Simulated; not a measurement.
Am1.75+, 93.25 electrons, occupied as [Hg] 5f(up 3.5, down 3.5) 7s(up 0.5, down 0.5) 6p(up 3, down 2.25) (fractional occupations, a model configuration).

Calculated with a radial shooting solver on a logarithmic mesh with Libxc functionals: scalar-relativistic Kohn-Sham, PBE, spin-polarised, spherical densities, point nucleus.

Energy parts (eV):
part                       energy
total                  -826934.47
kinetic                 988335.62
electron-nucleus      -2106646.46
Hartree                 304983.70
exchange-correlation    -13607.33

Orbitals (lengths in bohr, moments of r in powers of bohr):
orbital,occ.,eigenvalue (eV),<r^2>,<r^4>
1s up,1,-125676.4,0.0002380,1.639e-07
1s down,1,-125676.4,0.0002380,1.639e-07
2s up,1,-23800.87,0.003543,0.00002210
2s down,1,-23800.86,0.003543,0.00002210
2p up,3,-19522.90,0.003231,0.00002089
2p down,3,-19522.87,0.003231,0.00002089
3s up,1,-6081.189,0.02271,0.0007786
3s down,1,-6081.172,0.02271,0.0007786
3p up,3,-4903.860,0.02471,0.0009551
3p down,3,-4903.841,0.02471,0.0009551
3d up,5,-3938.383,0.02063,0.0007406
3d down,5,-3938.365,0.02063,0.0007406
4s up,1,-1588.608,0.1041,0.01547
4s down,1,-1588.578,0.1041,0.01547
4p up,3,-1204.885,0.1227,0.02189
4p down,3,-1204.853,0.1227,0.02189
4d up,5,-837.9342,0.1333,0.02724
4d down,5,-837.8996,0.1333,0.02723
4f up,7,-455.3176,0.1300,0.02976
4f down,7,-455.2832,0.1300,0.02976
5s up,1,-367.8332,0.4376,0.2678
5s down,1,-367.7635,0.4376,0.2678
5p up,3,-247.4516,0.5605,0.4478
5p down,3,-247.3906,0.5604,0.4474
5d up,5,-125.9175,0.7726,0.9015
5d down,5,-125.8250,0.7714,0.8979
6s up,1,-65.7436,2.126,6.486
6s down,1,-65.2692,2.123,6.473
6p up,3,-37.4037,3.295,16.17
6p down,2.25,-36.8687,3.307,16.35
5f up,3.5,-17.1928,2.078,9.499
5f down,3.5,-16.8803,2.070,9.513
7s up,0.5,-14.5385,12.90,239.7
7s down,0.5,-14.3983,13.05,245.4

The highest occupied level is 7s down at -14.398 eV. Summed over all electrons, <r^2> = 65.55 bohr^2, which gives a Langevin (diamagnetic) susceptibility term of -51.9 x 10^-6 cm^3/mol. Spin moment in Bohr magnetons: 0.75. The density falls to 0.001 e/bohr^3 at r = 4.36 bohr.

Run on one thread of a shared host, so times are rough (Arm Neoverse N1): 0.51 s of CPU time, 0.51 s wall, 15 iterations on 2638 mesh points.
